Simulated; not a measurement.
Harmonic frequencies (cm⁻¹) at PBE0-D4/def2-TZVP from the program: 46, 73, 91, 118, 156, 226, 311, 549, 599, 620, 850, 1105, 1172, 1188, 1478, 1492, 1494, 3002, 3061, 3090, 3875.

Each molecule was computed in one conformer, which needn't be the lowest.

(1) Which molecule is it?
A. `C[O][In]([OH])[F]`
B. `[CH3][In]([F])[C]#N`
C. `[NH2][In]([OH])[Br]`
D. `C[O][InH][NH2]`

## Answers

(1) A.

Wall times of runs on species here: PBE0-D4/def2-TZVP vibrational analysis (4 runs), 51 s to 4.8 min each. They ran on 2 to 4 threads of various AMD EPYC and Arm Neoverse processors (where recorded), plus one NVIDIA H100 GPU for one of the runs. Some shared hosts and GPUs; development build.
